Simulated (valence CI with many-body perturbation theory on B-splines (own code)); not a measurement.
# Ladder of approximations for Lv102+

Calculated by relativistic CI+MBPT: four valence electrons over a frozen Dirac-Fock core [Ne], radial functions for each j: 11 s, 11 p, 9 d, 7 f, 5 g, 2 h, 1 i, with the one-electron correlation potential Σ1, the two-electron term Σ2, the three-electron term Σ3, Breit, model QED; selected CI, second order for the rest (own B-spline code, finite nucleus).

The last digits are not significant, and no measured levels were compared; by estimate large intervals hold to a few tenths of a per cent, small ones and those within an open d or f shell to about a per cent. The start configuration was taken from a lighter ion of the sequence.

Each rung adds one term. CI alone is the Dirac-Coulomb CI over the frozen core; QED comes last and gives the full result, which names the levels. Energies are above (3s^2 3p1/2^2) J=0 on the same rung, in eV.

Levels are named by their leading jj configuration (3d3/2^4 stands for four electrons in 3d with j = 3/2), which in mixed levels can hold well under half, so a name can repeat and another be missing. Letters in brackets count levels of one name in rising energy.

```tsv
Level	CI alone
(3s^2 3p1/2 3p3/2) J=1	3712.2
(3s^2 3p1/2 3p3/2) J=2	3727.1
(3s 3p1/2^2 3p3/2) J=2	4041.6
(3s 3p1/2^2 3p3/2) J=1	4082.6
(3s^2 3p1/2 3d3/2) J=2	4112.0
(3s^2 3p1/2 3d3/2) J=1	4205.4
(3s 3p1/2^2 3d3/2) J=1	4446.6
(3s 3p1/2^2 3d3/2) J=2	4463.6
(3s^2 3p1/2 3d5/2) J=2	4795.7
(3s^2 3p1/2 3d5/2) J=3	4804.8
(3s 3p1/2^2 3d5/2) J=3	5126.9
(3s 3p1/2^2 3d5/2) J=2	5153.8
(3s^2 3p3/2^2) J=2	7457.9
(3s^2 3p3/2^2) J=0	7491.5
(3s 3p1/2 3p3/2^2) J=2 [a]	7731.1
(3s 3p1/2 3p3/2^2) J=3	7771.0
```

Question: What do these energies become with core correlation, Breit and QED?

Answer: (3s^2 3p1/2 3p3/2) J=1 3670.4 (-41.72); (3s^2 3p1/2 3p3/2) J=2 3683.1 (-44.03); (3s 3p1/2^2 3p3/2) J=2 4002.9 (-38.68); (3s 3p1/2^2 3p3/2) J=1 4043.0 (-39.60); (3s^2 3p1/2 3d3/2) J=2 4059.6 (-52.48); (3s^2 3p1/2 3d3/2) J=1 4156.9 (-48.50); (3s 3p1/2^2 3d3/2) J=1 4402.7 (-43.96); (3s 3p1/2^2 3d3/2) J=2 4417.5 (-46.08); (3s^2 3p1/2 3d5/2) J=2 4736.3 (-59.37); (3s^2 3p1/2 3d5/2) J=3 4741.8 (-62.95); (3s 3p1/2^2 3d5/2) J=3 5070.1 (-56.82); (3s 3p1/2^2 3d5/2) J=2 5098.9 (-54.90); (3s^2 3p3/2^2) J=2 7375.0 (-82.88); (3s^2 3p3/2^2) J=0 7411.3 (-80.21); (3s 3p1/2 3p3/2^2) J=2 [a] 7652.3 (-78.83); (3s 3p1/2 3p3/2^2) J=3 7687.2 (-83.78).

Question: How does the ionisation energy move along the ladder, and which term matters most?

Answer: CI alone 21473, + Σ1 21475, + Σ2 21475, + Σ3 21475, + Breit 21410, + QED 21402 eV. The largest step is Breit, -65 eV.

The calculation behind this took 3.8 min of wall time on one thread of Arm Neoverse V1. The host was shared with other jobs.
